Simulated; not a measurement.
Reaction (formal hydrolysis of the Si–O bond): `CO[Si](O)(O)O` + H₂O → `O[Si](O)(O)O` + CH₃OH

Calculated with an electronic-structure code (gas phase, PBE0-D4/def2-TZVP geometries, no zero-point term in ΔE). CCSD(T)/CBS adds triple-zeta CCSD(T) − MP2 to the extrapolated MP2 energy (def2 sets, frozen cores). This one scheme is used for every species. DFT in def2-TZVPP. One conformer a species, not always the lowest.

| species | CAM-B3LYP energy (Eh) |
| --- | --- |
| `CO[Si](O)(O)O` | -632.37583 |
| H₂O | -76.43858 |
| `O[Si](O)(O)O` | -593.09434 |
| CH₃OH | -115.72462 |

(1) Work out ΔE.

Largest T1 diagnostic among the species: 0.011.

## Answers

(1) ΔE = (-593.09434) + (-115.72462) − (-632.37583) − (-76.43858) = -0.00455 Eh = -11.9 kJ/mol. CCSD(T)/CBS gives -4.8 kJ/mol.

In def2-TZVPP, CCSD(T) changes the Hartree–Fock value by +6.6 kJ/mol (the triples alone add +1.1 kJ/mol) and MP2 changes it by +7.7 kJ/mol. Leaving LDA and LC-ωPBE aside and taking each functional with its dispersion term where it has one, the values, not all of them listed here, spread over 4.6 kJ/mol, from B2PLYP to BLYP-D4.

Wall times of runs on species here (3 to 12 atoms): BLYP-D4/def2-TZVPP single point (4 runs), 0.2 to 3.3 s each; PBE0-D4/def2-TZVP vibrational analysis (4 runs), 0.8 s to 4.1 min each. They ran on 2 to 4 threads of Arm Neoverse V2 (where recorded). Some hosts were shared with other jobs. The program was a development build.
